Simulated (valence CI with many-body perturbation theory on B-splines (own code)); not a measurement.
# Ts¹⁰⁴⁺: calculated level list

Level of theory: valence CI with perturbative core correlation (CI+MBPT): three valence electrons over a frozen Dirac-Fock core [Ne], radial functions for each j: 9 s, 9 p, 8 d, 6 f, 3 g, 1 h, with the one-electron correlation potential Σ1, the two-electron term Σ2, the three-electron term Σ3, Breit, model QED; selected CI, second order for the rest, scaled by the run's own slope (own B-spline code, finite nucleus).

The last digits are not significant, and no measured levels were compared; by estimate large intervals hold to a few tenths of a per cent, small ones and those within an open d or f shell to about a per cent. The start configuration was taken from a lighter ion of the sequence.

Levels 1 to 40 of 40, with energies above the lowest level, (3s^2 3p1/2) J=1/2. "Leading %" is the weight of the configuration and term that name the level; weights of strongly mixed levels are sums over their largest components and can fall short, so below about 35 % the name and the second component can differ from the true leading terms, or belong to a minority configuration. In the jj column 3d3/2^4 stands for four electrons in 3d with j = 3/2.

| No. | Configuration | Term | J | E (eV) | Leading % | Second component | g | Leading jj |
| --- | --- | --- | --- | --- | --- | --- | --- | --- |
| 1 | 3s2 3p | 2P° | 1/2 | 0.0 | 100 |  | 0.605 | 3s^2 3p1/2 (100 %) |
| 2 | 3s 3p2 | 4P | 1/2 | 326.6 | 46 | 33 % 3s 3p2 2S | 1.964 | 3s 3p1/2^2 (100 %) |
| 3 | 3s2 3p | 2P° | 3/2 | 3919.6 | 99 |  | 1.295 | 3s^2 3p3/2 (99 %) |
| 4 | 3s 3p2 | 4P | 3/2 | 4183.2 | 85 | 12 % 3s 3p2 2D | 1.564 | 3s 3p1/2 3p3/2 (99 %) |
| 5 | 3s 3p2 | 2D | 5/2 | 4216.6 | 66 | 34 % 3s 3p2 4P | 1.290 | 3s 3p1/2 3p3/2 (100 %) |
| 6 | 3s 3p2 | 2D | 3/2 | 4247.6 | 40 | 32 % 3s 3p2 2P | 0.972 | 3s 3p1/2 3p3/2 (76 %) |
| 7 | 3s 3p2 | 2P | 1/2 | 4271.2 | 67 | 33 % 3s 3p2 4P | 1.300 | 3s 3p1/2 3p3/2 (100 %) |
| 8 | 3s2 3d | 2D | 3/2 | 4348.1 | 75 | 16 % 3s 3p2 2D | 0.810 | 3s^2 3d3/2 (75 %) |
| 9 | 3s 3p 3d | 4F° | 3/2 | 4552.5 | 59 | 13 % 3s 3p 3d 2D° | 0.653 | 3s 3p1/2 3d3/2 (85 %) |
| 10 | 3p3 | 2P° | 3/2 | 4583.5 | 32 | 18 % 3p3 2D° | 1.092 | 3p1/2^2 3p3/2 (64 %) |
| 11 | 3s 3p 3d | 2F° | 5/2 | 4592.4 | 39 | 36 % 3s 3p 3d 4F° | 0.972 | 3s 3p1/2 3d3/2 (100 %) |
| 12 | 3s 3p 3d | 4D° | 1/2 | 4650.8 | 51 | 43 % 3s 3p 3d 2P° | 0.413 | 3s 3p1/2 3d3/2 (100 %) |
| 13 | 3s 3p 3d | 2P° | 3/2 | 4673.7 | 25 | 22 % 3s 3p 3d 4D° | 1.217 | 3s 3p1/2 3d3/2 (80 %) |
| 14 | 3p2 3d | 2D | 3/2 | 4952.9 | 44 | 31 % 3p2 3d 4F | 0.759 | 3p1/2^2 3d3/2 (99 %) |
| 15 | 3s2 3d | 2D | 5/2 | 4993.9 | 99 |  | 1.165 | 3s^2 3d5/2 (99 %) |
| 16 | 3s 3p 3d | 4P° | 5/2 | 5263.0 | 39 | 32 % 3s 3p 3d 4D° | 1.331 | 3s 3p1/2 3d5/2 (100 %) |
| 17 | 3s 3p 3d | 2F° | 7/2 | 5292.3 | 43 | 35 % 3s 3p 3d 4F° | 1.198 | 3s 3p1/2 3d5/2 (100 %) |
| 18 | 3s 3p 3d | 2F° | 5/2 | 5313.0 | 49 | 25 % 3s 3p 3d 2D° | 1.008 | 3s 3p1/2 3d5/2 (100 %) |
| 19 | 3s 3p 3d | 2P° | 3/2 | 5316.9 | 40 | 30 % 3s 3p 3d 2D° | 1.112 | 3s 3p1/2 3d5/2 (99 %) |
| 20 | 3p2 3d | 2D | 5/2 | 5655.3 | 38 | 18 % 3p2 3d 4D | 1.166 | 3p1/2^2 3d5/2 (99 %) |
| 21 | 3s 3p2 | 4P | 5/2 | 8124.6 | 66 | 34 % 3s 3p2 2D | 1.422 | 3s 3p3/2^2 (100 %) |
| 22 | 3s 3p2 | 2S | 1/2 | 8193.3 | 67 | 21 % 3s 3p2 4P | 1.933 | 3s 3p3/2^2 (100 %) |
| 23 | 3s 3p2 | 2P | 3/2 | 8205.0 | 56 | 33 % 3s 3p2 2D | 1.166 | 3s 3p3/2^2 (100 %) |
| 24 | 3p3 | 2D° | 5/2 | 8466.3 | 59 | 16 % 3s 3p 3d 4D° | 1.173 | 3p1/2 3p3/2^2 (59 %) |
| 25 | 3p3 | 4S° | 3/2 | 8481.1 | 47 | 38 % 3p3 2D° | 1.417 | 3p1/2 3p3/2^2 (86 %) |
| 26 | 3p3 | 2P° | 1/2 | 8511.3 | 64 | 22 % 3s 3p 3d 4P° | 1.054 | 3p1/2 3p3/2^2 (64 %) |
| 27 | 3s 3p 3d | 4D° | 3/2 | 8519.5 | 42 | 27 % 3s 3p 3d 4P° | 1.211 | 3s 3p3/2 3d3/2 (91 %) |
| 28 | 3s 3p 3d | 4P° | 1/2 | 8523.3 | 58 | 21 % 3s 3p 3d 4D° | 1.647 | 3s 3p3/2 3d3/2 (85 %) |
| 29 | 3s 3p 3d | 2F° | 7/2 | 8531.4 | 50 | 42 % 3s 3p 3d 4F° | 1.167 | 3s 3p3/2 3d3/2 (100 %) |
| 30 | 3s 3p 3d | 4F° | 5/2 | 8533.9 | 26 | 25 % 3p3 2D° | 1.119 | 3s 3p3/2 3d3/2 (74 %) |
| 31 | 3s 3p 3d | 2D° | 3/2 | 8588.7 | 54 | 15 % 3s 3p 3d 4P° | 0.987 | 3s 3p3/2 3d3/2 (94 %) |
| 32 | 3s 3p 3d | 2F° | 5/2 | 8603.7 | 52 | 15 % 3p3 2D° | 0.977 | 3s 3p3/2 3d3/2 (85 %) |
| 33 | 3s 3p 3d | 2P° | 1/2 | 8620.8 | 54 | 20 % 3p3 2P° | 0.598 | 3s 3p3/2 3d3/2 (80 %) |
| 34 | 3p2 3d | 2F | 5/2 | 8815.7 | 44 | 35 % 3p2 3d 4F | 0.933 | 3p1/2 3p3/2 3d3/2 (90 %) |
| 35 | 3p2 3d | 4F | 3/2 | 8831.6 | 41 | 25 % 3p2 3d 4D | 0.848 | 3p1/2 3p3/2 3d3/2 (98 %) |
| 36 | 3p2 3d | 4D | 1/2 | 8838.3 | 80 | 16 % 3p2 3d 2P | 0.151 | 3p1/2 3p3/2 3d3/2 (100 %) |
| 37 | 3p2 3d | 2G | 7/2 | 8845.4 | 58 | 24 % 3p2 3d 2F | 0.973 | 3p1/2 3p3/2 3d3/2 (100 %) |
| 38 | 3p2 3d | 2D | 3/2 | 8892.7 | 24 | 22 % 3s 3d2 4F | 0.949 | 3p1/2 3p3/2 3d3/2 (66 %) |
| 39 | 3p2 3d | 2D | 5/2 | 8893.8 | 28 | 22 % 3p2 3d 4F | 1.079 | 3p1/2 3p3/2 3d3/2 (81 %) |
| 40 | 3p2 3d | 2P | 1/2 | 8902.1 | 29 | 27 % 3p2 3d 4P | 1.683 | 3p1/2 3p3/2 3d3/2 (80 %) |

The ionisation energy to 3s2 1S_0 of the next ion comes out as 22239 eV. All 40 levels together are meant to be complete up to 8932.3 eV.

The calculation behind this took 15 s on one thread of Arm Neoverse V2. The host was shared, so the time is rough.
